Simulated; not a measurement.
All-electron atom: Ge8+ in [Ar] 3d6. Calculated with a radial shooting solver on a logarithmic mesh with Libxc functionals: scalar-relativistic Kohn-Sham, BLYP, spin-polarised, spherical densities, point nucleus; open shells are filled with parallel spins first.

Local quantities along the radius. ELF = 1/(1 + alpha^2) is the electron localisation function; alpha = (tau - tau_W)/tau_unif compares the Pauli kinetic energy density with that of the uniform gas (summed over spins); 4 pi r^2 rho is in e/bohr. tau is taken from the large components.

r (bohr),ELF,alpha,4 pi r^2 rho
0.001572,1.000,0.01856,0.7571
0.001983,1.000,0.01860,1.158
0.002481,1.000,0.01891,1.734
0.003129,1.000,0.01958,2.611
0.003946,1.000,0.02069,3.891
0.004936,1.000,0.02231,5.645
0.006225,0.999,0.02479,8.161
0.007851,0.999,0.02847,11.55
0.009901,0.999,0.03406,15.91
0.01239,0.998,0.04244,20.99
0.01562,0.997,0.05659,26.84
0.0197,0.993,0.08130,32.59
0.02465,0.985,0.1255,37.02
0.03108,0.955,0.2168,39.30
0.0392,0.856,0.4108,38.53
0.04904,0.618,0.7864,35.54
0.06185,0.356,1.344,32.47
0.07799,0.300,1.526,32.62
0.09836,0.464,1.075,37.40
0.1231,0.694,0.6637,43.65
0.1552,0.801,0.4979,45.66
0.1957,0.744,0.5861,39.15
0.2448,0.444,1.120,28.43
0.3088,0.222,1.871,21.67
0.3894,0.419,1.177,23.14
0.4872,0.721,0.6222,26.20
0.6144,0.801,0.4992,23.13
0.7748,0.733,0.6030,14.27
0.9771,0.488,1.024,5.927
1.222,0.156,2.324,1.680
1.542,0.018,7.454,0.2828
1.944,0.001,33.54,0.02706

On this mesh the ELF has minima near r = 0.070, 0.31 bohr, which separate the shells, and maxima near 0.16 (0.80), 0.61 (0.80).

Timing: the run behind this took 0.19 s of wall time on one thread of Arm Neoverse N1. The host was shared with other jobs, which can slow a run.
